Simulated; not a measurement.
The numbers below are computed, except where a source is named.
All-electron atom: Md84+ in [Ne] 3s2 3p5.

Level of theory: Dirac Kohn-Sham, LB94 model potential, spin-unpolarised, spherical densities, finite nucleus; open shells fill j = l - 1/2 first; Fermi nuclear charge, rms radius 5.89 fm (estimated from 0.836 A^(1/3) + 0.57 fm) (a radial shooting solver on a logarithmic mesh with Libxc functionals).

Energy parts (eV):
| part | energy |
|---|---|
| kinetic | 993251.81 |
| electron-nucleus | -1760080.56 |
| Hartree | 58347.91 |
(The LB94 potential has no energy functional, so no total or exchange-correlation energy is given.)

Orbitals (lengths in bohr, moments of r in powers of bohr; <r^-3> diverges for s and p1/2; r(max) is where P^2 peaks):
orbital,occ.,eigenvalue (eV),<1/r>,r(max),<r^-3>,small-component weight
1s1/2,2,-154328.1,146.6,0.006771,-,1.59e-01
2s1/2,2,-36255.44,38.25,0.04165,-,3.88e-02
2p1/2,2,-35477.66,38.33,0.02873,-,3.90e-02
2p3/2,4,-29182.02,25.69,0.03883,51160,3.18e-02
3s1/2,2,-14319.61,14.62,0.1148,-,1.50e-02
3p1/2,2,-14025.14,14.59,0.1049,-,1.50e-02
3p3/2,3,-12326.70,11.08,0.1228,15380,1.30e-02

The highest occupied level is 3p3/2 at -12326.7 eV. Summed over all electrons, <r^2> = 0.1427 bohr^2, which gives a Langevin (diamagnetic) susceptibility term of -0.113 x 10^-6 cm^3/mol. For comparison, the ionisation energy in NIST's Atomic Spectra Database is 12310 eV (theoretical). In exact Kohn-Sham theory the highest level is minus the ionisation energy, but local and semilocal functionals leave it too shallow, through self-interaction and a potential that decays too fast; potentials with the right tail come closer.

Beside tabulated values, note that spin-unpolarised runs miss the spin-polarisation part of the exchange energy of open shells.

Run time: the calculation behind this took 0.06 s on one thread (processor not recorded).
